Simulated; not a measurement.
Reaction (ligand exchange at the Al–C bond): `N[CH]([AlH2])[SiH3]` + `C[SiH2]BN` → `C[SiH2]B[NH][AlH2]` + `NC[SiH3]`

Gas-phase electronic energies from the program, PBE0-D4/def2-TZVP geometries. CBS: MP2 limit from def2 TZ/QZ plus the TZ coupled-cluster correction, frozen cores. Functionals use def2-TZVPP. One conformer a species, not always the lowest.

Q: Is it downhill or uphill in electronic energy at CCSD(T)/CBS, and by how much? (Best estimate.)

A: the program gave: Downhill: ΔE = -18.1 kcal/mol.

Q: What do these levels give: PBE0-D4, B2PLYP, r2SCAN, CCSD(T)/def2-TZVPP, HF/def2-QZVPP, HF/CBS(def2)? (An estimate is asked.)

A: Computed: PBE0-D4 -16.2, B2PLYP -18.4, r2SCAN -17.1, CCSD(T)/def2-TZVPP -18.4, HF/def2-QZVPP -21.1, HF/CBS(def2) -21.1 kcal/mol.

Largest T1 diagnostic among the species: 0.012.

In def2-TZVPP, CCSD(T) changes the Hartree–Fock value by +2.6 kcal/mol (the triples alone add +0.4 kcal/mol) and MP2 changes it by +2.5 kcal/mol. From PBE to PBE0 (25 % exact exchange), in def2-TZVPP and without D4, ΔE moves by −0.8 kcal/mol.

Wall times of runs on species here (10 to 14 atoms): PBE0-D4/def2-TZVPP single point (4 runs), 1.9 to 4.2 s each; CCSD(T)/def2-TZVPP single point (4 runs), 38 s to 13 min each. They ran on 2 to 4 threads of Arm Neoverse V1 or Arm Neoverse V2. The hosts were shared, so the times are rough. The program was a development build.
